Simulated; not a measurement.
A geometry optimisation was started from the structure below. [In(O)H2]−, start shape: T-shaped, trans H/O.

```xyz
4

In    -0.4308     0.0000    -0.0354
O     -0.4308     0.0000     1.8293
H     -0.4308     0.0000    -1.7586
H      1.2924     0.0000    -0.0354
```
Charge -1, spin multiplicity 1.

Method: PBE-D3(BJ)/def2-TZVPD with def2 ECPs, restricted.

After 7 energy evaluations the energy has fallen by 105.0 kJ/mol and the intended bonds are there, in a shape that is trigonal planar. The end point (C2v): minimum.

Final distances In1–O2 1.929 Å, In1–H3 1.804 Å, In1–H4 1.804 Å; angles at In1 109, 126, 126°.

Bonds are judged by distance (1.2 times the sum of covalent radii, 1.32 for bridging hydrogen, 1.5 where pieces are held stiffly; atoms across a flat four-ring of two O, N, S or halogen bridges, and doubly bridged s-block atoms, are not joined).
